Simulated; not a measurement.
Reactions of GeH8Si2, SMILES `[SiH3][GeH2][SiH3]`.

Computed with an electronic-structure code on PBE0-D4/def2-TZVP structures; ΔE is electronic, products minus reactants. CBS: MP2 limit from def2 TZ/QZ plus the TZ coupled-cluster correction, frozen cores. This one scheme is used for every species, atoms too. Open shells (•) are unrestricted, without spin–orbit coupling. Spin–orbit coupling would lower the free atoms: a little for Si; clearly for Ge. Bonds to Ge are less sure, by a few kJ/mol each and by 10 to 20 or more in all where they break to atoms, as the def2 sets lack core-valence functions. Scalar relativity is left out up to krypton. One conformer a species, not always the lowest.

Question: Order these by ΔE at CCSD(T)/CBS, lowest first. (Estimate.)
A. `[SiH3][GeH2][SiH3]` + H₂S → `[SiH3][GeH2][SH]` + SiH₄
B. `[SiH3][GeH2][SiH3]` + `[OH][Al]([SH])[SH]` → `[SiH3][O][Al]([SH])[SH]` + `[SiH3][GeH3]`
C. `[SiH3][GeH2][SiH3]` + `BC` → `C[BH][GeH2][SiH3]` + SiH₄
D. `[SiH3][GeH2][SiH3]` → `[GeH2]` + `[SiH3][SiH3]`
E. `[SiH3][GeH2][SiH3]` + CH₃NH₂ → `C[NH][GeH2][SiH3]` + SiH₄
F. `[SiH3][GeH2][SiH3]` → `[SiH3][GeH3]` + `[SiH2]`
G. `[SiH3][GeH2][SiH3]` + H• → `[SiH2][GeH2][SiH3]`• + H₂
H. `[SiH3][GeH2][SiH3]` → Ge• + 8 H• + 2 Si•

Answer: B (-86.5 kJ/mol), G (-64.4 kJ/mol), A (-20.4 kJ/mol), C (+19.0 kJ/mol), E (+27.6 kJ/mol), D (+208.7 kJ/mol), F (+259.4 kJ/mol), H (+3056.8 kJ/mol).

Largest T1 diagnostic: 0.014, for `[SiH2]`.

Wall-clock times of runs on species here (2 to 13 atoms): PBE0-D4/def2-TZVP relaxation (16 runs), 0.15 to 97 s each; PBE0-D4/def2-TZVP vibrational analysis (14 runs), 0.15 s to 2.8 min each. They ran on 2 to 4 threads of various AMD EPYC, Arm Neoverse and Intel Xeon processors (where recorded). Some hosts were shared with other jobs. The program was a development build.
